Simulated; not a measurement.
Born–Oppenheimer molecular dynamics of CH5BOSi (9 atoms, charge 0, multiplicity 1). It starts at the highest image of a converged band. Of that band: Neighbouring images differ by up to 1.3 eV, so the band resolves the path poorly. A vibrational analysis at the climbing image gives one clearly imaginary mode, 1557i cm⁻¹: a first-order saddle point.

The calculation used an electronic-structure code, RKS PBE0/def2-SVP.

- ensemble: NVE (velocity Verlet)
- time step: 0.5 fs
- steps asked: 200
- starting velocities drawn for: 300 K
- seed: 8792

Frames 2.5 fs apart, positions in Å, forces in eV/Å.

Velocities at 60 fs (Å/ps):

```
B -1.58 7.26 -2.68
C -0.99 0.26 -11.24
Si 5.16 -1.16 6.94
O 2.79 -5.38 -4.68
H -9.81 -10.05 -4.66
H -0.19 30.31 -24.84
H -10.01 40.65 -29.42
H -118.61 26.88 61.26
H -20.53 -51.08 41.19
```

```xyz
9
Properties=species:S:1:pos:R:3:forces:R:3 time_fs=60 energy_less_start_eV=-1.443 T=1898
B -0.253 1.147 -1.019 1.26 -1.90 0.04
C 0.744 -0.113 -1.005 -1.30 -0.60 0.29
Si 0.501 -1.277 0.364 -1.01 6.96 -1.18
O -0.060 -0.606 1.812 0.15 -0.75 -0.52
H -0.495 1.643 -2.110 0.15 0.08 0.31
H -0.794 1.563 -0.008 0.06 -0.08 -0.15
H 1.163 -0.470 -1.979 -0.25 0.18 0.65
H 0.612 -2.335 1.155 1.06 -4.64 0.97
H -0.294 0.268 2.100 -0.11 0.74 -0.41
9
Properties=species:S:1:pos:R:3:forces:R:3 time_fs=62.5 energy_less_start_eV=-1.178 T=1599
B -0.253 1.160 -1.026 1.44 -2.17 -0.06
C 0.738 -0.113 -1.032 -1.64 -0.14 1.03
Si 0.513 -1.274 0.380 -0.62 3.58 -0.42
O -0.053 -0.622 1.799 -0.01 -0.15 0.16
H -0.514 1.621 -2.115 0.19 0.14 -0.01
H -0.794 1.637 -0.069 -0.08 -0.04 0.38
H 1.132 -0.367 -2.032 -0.01 -0.35 0.47
H 0.342 -2.392 1.323 0.84 -1.93 -1.29
H -0.354 0.181 2.198 -0.11 1.07 -0.27
9
Properties=species:S:1:pos:R:3:forces:R:3 time_fs=65 energy_less_start_eV=-0.654 T=1024
B -0.245 1.160 -1.033 1.13 -1.86 0.20
C 0.724 -0.115 -1.054 -1.83 0.16 1.81
Si 0.524 -1.262 0.395 -1.01 1.02 -0.16
O -0.046 -0.637 1.787 -1.01 1.99 2.00
H -0.523 1.607 -2.121 0.23 0.11 -0.19
H -0.798 1.707 -0.110 0.06 -0.23 0.38
H 1.101 -0.286 -2.059 0.30 -0.79 0.02
H 0.127 -2.570 1.422 1.28 0.43 -2.63
H -0.414 0.147 2.272 0.84 -0.83 -1.42
9
Properties=species:S:1:pos:R:3:forces:R:3 time_fs=67.5 energy_less_start_eV=-0.398 T=740
B -0.232 1.151 -1.039 0.48 -0.99 0.42
C 0.701 -0.115 -1.067 -1.46 -0.02 1.71
Si 0.532 -1.248 0.410 -1.27 0.04 -0.78
O -0.042 -0.646 1.782 -0.48 0.81 1.50
H -0.517 1.600 -2.136 0.30 -0.02 -0.04
H -0.797 1.762 -0.130 0.34 -0.58 0.06
H 1.086 -0.250 -2.082 0.28 -0.92 0.26
H -0.013 -2.731 1.371 1.53 1.27 -2.58
H -0.432 0.080 2.272 0.28 0.42 -0.55
9
Properties=species:S:1:pos:R:3:forces:R:3 time_fs=70 energy_less_start_eV=-0.652 T=1022
B -0.215 1.136 -1.043 -0.05 -0.09 0.23
C 0.671 -0.117 -1.071 -0.70 -0.62 1.28
Si 0.538 -1.233 0.422 -1.39 -0.60 -1.61
O -0.040 -0.652 1.783 0.36 -0.80 0.68
H -0.493 1.591 -2.153 0.29 -0.14 0.18
H -0.777 1.784 -0.145 0.41 -0.70 -0.02
H 1.087 -0.269 -2.087 0.08 -0.82 0.73
H -0.062 -2.816 1.166 1.63 1.78 -2.12
H -0.437 0.042 2.243 -0.64 1.99 0.64
9
Properties=species:S:1:pos:R:3:forces:R:3 time_fs=72.5 energy_less_start_eV=-1.446 T=1898
B -0.199 1.120 -1.045 -0.24 0.47 -0.22
C 0.637 -0.121 -1.069 0.10 -1.41 1.40
Si 0.541 -1.220 0.432 -1.29 -0.74 -2.79
O -0.037 -0.660 1.787 -1.18 1.48 2.67
H -0.454 1.574 -2.160 0.16 -0.09 0.19
H -0.733 1.766 -0.159 0.18 -0.43 0.29
H 1.094 -0.336 -2.051 0.00 -0.61 0.58
H -0.015 -2.797 0.837 1.52 1.89 -1.24
H -0.465 0.097 2.235 0.76 -0.55 -0.88
9
Properties=species:S:1:pos:R:3:forces:R:3 time_fs=75 energy_less_start_eV=-2.150 T=2673
B -0.184 1.107 -1.049 -0.21 0.74 -0.63
C 0.604 -0.132 -1.060 0.78 -2.01 1.88
Si 0.541 -1.208 0.435 -0.81 0.83 -3.64
O -0.038 -0.663 1.801 -1.10 0.98 2.42
H -0.405 1.553 -2.158 -0.09 0.11 -0.04
H -0.679 1.724 -0.156 -0.12 -0.01 0.66
H 1.101 -0.440 -1.983 0.01 -0.38 0.08
H 0.121 -2.673 0.436 0.81 0.41 0.03
H -0.456 0.134 2.185 0.72 -0.66 -0.76
9
Properties=species:S:1:pos:R:3:forces:R:3 time_fs=77.5 energy_less_start_eV=-2.126 T=2651
B -0.170 1.098 -1.056 -0.26 0.99 -0.57
C 0.574 -0.153 -1.041 1.34 -1.96 1.77
Si 0.539 -1.194 0.431 -0.33 2.94 -3.00
O -0.043 -0.664 1.823 0.32 -2.16 0.78
H -0.362 1.539 -2.158 -0.31 0.37 -0.22
H -0.631 1.679 -0.116 -0.13 0.10 0.45
H 1.107 -0.566 -1.907 -0.20 -0.07 -0.02
H 0.304 -2.531 0.032 0.08 -1.88 0.60
H -0.412 0.147 2.094 -0.51 1.68 0.21
9
Properties=species:S:1:pos:R:3:forces:R:3 time_fs=80 energy_less_start_eV=-1.884 T=2380
B -0.157 1.094 -1.066 -0.30 0.97 -0.22
C 0.551 -0.183 -1.014 1.36 -0.83 0.71
Si 0.536 -1.175 0.420 -0.35 0.86 -2.28
O -0.048 -0.670 1.849 -0.31 -0.50 0.77
H -0.336 1.546 -2.168 -0.36 0.45 -0.04
H -0.590 1.639 -0.051 0.04 -0.02 -0.26
H 1.101 -0.696 -1.831 -0.44 0.29 0.10
H 0.497 -2.480 -0.332 0.03 -0.77 1.64
H -0.384 0.231 2.004 0.32 -0.46 -0.41
9
Properties=species:S:1:pos:R:3:forces:R:3 time_fs=82.5 energy_less_start_eV=-1.220 T=1649
B -0.146 1.096 -1.077 -0.13 0.47 -0.01
C 0.535 -0.218 -0.984 0.73 1.37 -1.13
Si 0.533 -1.154 0.404 -0.12 -1.81 -0.70
O -0.053 -0.679 1.877 -0.39 0.96 -0.09
H -0.331 1.579 -2.180 -0.24 0.31 0.33
H -0.546 1.598 -0.001 0.08 0.02 -0.74
H 1.071 -0.809 -1.752 -0.35 0.44 -0.13
H 0.689 -2.478 -0.599 -0.22 0.25 2.69
H -0.341 0.294 1.895 0.64 -2.00 -0.23
9
Properties=species:S:1:pos:R:3:forces:R:3 time_fs=85 energy_less_start_eV=-0.650 T=1019
B -0.136 1.100 -1.089 0.10 -0.13 -0.01
C 0.522 -0.245 -0.959 -0.04 3.72 -3.21
Si 0.530 -1.137 0.388 0.14 -3.89 1.90
O -0.060 -0.685 1.905 0.58 -0.85 -1.21
H -0.340 1.631 -2.174 -0.09 0.11 0.47
H -0.499 1.559 0.009 -0.06 0.27 -0.62
H 1.020 -0.898 -1.681 -0.08 0.37 -0.61
H 0.869 -2.466 -0.708 -0.44 0.35 3.03
H -0.266 0.256 1.775 -0.13 0.04 0.25
9
Properties=species:S:1:pos:R:3:forces:R:3 time_fs=87.5 energy_less_start_eV=-0.485 T=838
B -0.126 1.104 -1.100 0.19 -0.40 -0.18
C 0.510 -0.254 -0.951 -0.34 4.54 -4.54
Si 0.527 -1.128 0.375 0.41 -5.06 3.68
O -0.064 -0.694 1.929 1.09 -1.65 -1.90
H -0.355 1.689 -2.141 0.02 0.01 0.23
H -0.456 1.537 -0.017 -0.26 0.57 -0.01
H 0.964 -0.963 -1.646 -0.02 0.47 -0.78
H 1.023 -2.433 -0.638 -0.58 0.26 2.98
H -0.196 0.216 1.667 -0.51 1.24 0.52
```

Of the whole run (100 fs, mean temperature of the second half 1888 K): The conserved energy stayed within 0.57 meV per atom of its start (net change 0.0051 meV per atom), so the integration is sound. The kinetic energy rose, since the run started high on the potential surface and went downhill. A run of 0.1 ps of so small a system gives no equilibrium averages. The orbitals stay closed-shell, which can raise the energy where a bond breaks towards radicals; this wasn't checked here.

Time of the run: 5.5 min on 2 threads of Intel(R) Xeon(R) Platinum 8488C (Sapphire Rapids), with other jobs on the host, peak memory 0.17 GiB.
